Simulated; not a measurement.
Numerical settings for the nobelium ion No84+, [Ar]. Calculated with a radial shooting solver on a logarithmic mesh with Libxc functionals: Dirac Kohn-Sham, LDA (Slater exchange, Perdew-Wang correlation), spin-unpolarised, spherical densities, point nucleus. The defaults (mesh step 0.008 in ln r, mesh end at 40 bohr or more with all orbitals vanishing there, Anderson mixing 0.5 over 9 steps, residual threshold near 1e-9 with the energy settled to 1e-9 hartree or 1e-11 of itself, here a cap of 85 iterations) give E = -27446.513 hartree and 3p3/2 at -12351.0 eV in 13 iterations. Times are rough (one thread of a shared host). Changes against that run (0 stands for a change within the tolerance of the run):

| setting | iterations | converged | E (mhartree) | e(3p3/2) (meV) | CPU (s) |
|---|---|---|---|---|---|
| mesh step in ln r 0.05 | 13 | yes | +0.211 | +0.384 | 0.02 |
| mesh step in ln r 0.003 | 13 | yes | 0 | 0 | 0.13 |
| mesh step in ln r 0.02 | 13 | yes | +0.00094 | 0 | 0.02 |
| mesh end (bohr) 1 | 13 | yes | 0 | 0 | 0.04 |
| mesh end (bohr) 8 | 13 | yes | 0 | 0 | 0.04 |
| residual threshold 0.01 | 7 | yes | 0 | -1.06 | 0.03 |
| residual threshold 0.001 | 7 | yes | 0 | -1.06 | 0.03 |
| mixing 0.01 | 21 | yes | 0 | 0 | 0.07 |
| linear mixing, mixing 0.8 | 16 | yes | 0 | 0 | 0.05 |
| linear mixing, mixing 0.05 | 85 | no | +5.97 | -2.56e+04 | 0.24 |
| mixing history 2 | 23 | yes | 0 | 0 | 0.07 |
| iteration cap 2 | 2 | no | +2.53e+04 | -1.58e+06 | 0.01 |

No run marked as converged misses the energy by more than 1 mhartree. A mesh that ends early acts as a hard wall.

Hardware used for the timed runs behind this: one thread of Intel Xeon 6975P-C. The machines were shared with other jobs.
